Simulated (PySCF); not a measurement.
Problem. Write a Z-matrix for InChI=1S/C2H10BOP/c1-2-4-3-5/h2-3H2,1,5H3 as optimised with PBE0-D3(BJ)/def2-SVP.

Solution. 
Z-matrix in Å and degrees, rows numbered from 1:
```
C 
C   1  1.5121
O   2  1.3966  1  109.73
B   3  1.4264  2  115.65  1   178.25
P   4  1.9881  3  105.96  2  -176.27
H   1  1.1007  2  111.09  3   179.83
H   1  1.1007  2  110.44  3    59.48
H   1  1.1008  2  110.43  3   -59.77
H   2  1.1104  1  110.01  3   121.75
H   2  1.1104  1  109.94  3  -121.75
H   4  1.2361  3  117.65  2   -65.92
H   4  1.2357  3  118.04  2    72.91
H   5  1.4174  4  119.67  3    61.85
H   5  1.4174  4  119.85  3   -61.54
H   5  1.4139  4  113.15  3  -179.87
```

P5 (phosphorus bonded to B and 3 H) is distorted tetrahedral (angles from 99.7° to 119.8°). B4 (four-coordinate boron) is distorted tetrahedral (angles from 99.7° to 118.0°).

Level of theory: PBE0-D3(BJ)/def2-SVP geometry optimisation, gas phase (PySCF).

Point group: near Cs, missed by 0.10 Å at most; the miss may be what the optimiser left on a soft mode. PBE0-D3(BJ)/def2-SVP frequencies: not computed here. One conformer, not necessarily the lowest (C1–C2–O3–B4 178°, C2–O3–B4–P5 -176°).

The run took 71 s wall on an Intel Xeon Platinum 8259CL at 2.50 GHz with one thread, on a shared host, and the process peaked at 0.51 GiB of memory. These figures are those of the optimisation.
